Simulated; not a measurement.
Relaxations of different proposals for one formula. ZrCl2(OH). Multiplicity 2 throughout.

Start A:

```xyz
5

Zr    -0.3988     0.0774     0.9418
Cl    -1.3555    -1.5797    -0.2539
Cl    -1.3577     1.7384    -0.2566
O      1.1584     0.0774    -0.0312
H      1.9536    -0.3136    -0.4001
```
Charge 0, spin multiplicity 2.

Calculation: PBE0/def2-TZVP with def2 ECPs, unrestricted.

|  | start | first stationary point | final structure | point group | ΔE (kcal/mol) |
|---|---|---|---|---|---|
| A | pyramidal, angles summing to 284° | minimum | same bonds, trigonal planar | C2v | 0.0 |
| B | ligands placed rigidly round Zr1: trigonal pyramidal | minimum | same bonds, trigonal planar | C2v | 0.0 |
| C | reference geometry (rough xTB geometry) | minimum | same bonds, trigonal planar | C2v | 0.0 |
| D | ligands placed rigidly round Zr1: T-shaped | minimum | same bonds, trigonal planar | C2v | 0.0 |
| E | T-shaped, trans Cl/O | minimum | same bonds, trigonal planar | C2v | 0.0 |
| F | ligands placed rigidly round Zr1: trigonal planar | minimum | same bonds, trigonal planar | C2v | 0.0 |
| G | trigonal planar | minimum | same bonds, trigonal planar | C2v | 0.0 |

ΔE is the electronic energy of the final structure above the lowest one found. Bonds are judged by distance (1.2 times the sum of covalent radii, 1.32 for bridging hydrogen, 1.5 where pieces are held stiffly; atoms across a flat four-ring of two O, N, S or halogen bridges, and doubly bridged s-block atoms, are not joined). An optimiser finds the nearest stationary point, so a lower structure may exist.
Spin–orbit coupling is left out, which matters for heavy atoms. The multiplicity was held at 2; other spin states were not compared, and one may lie lower.
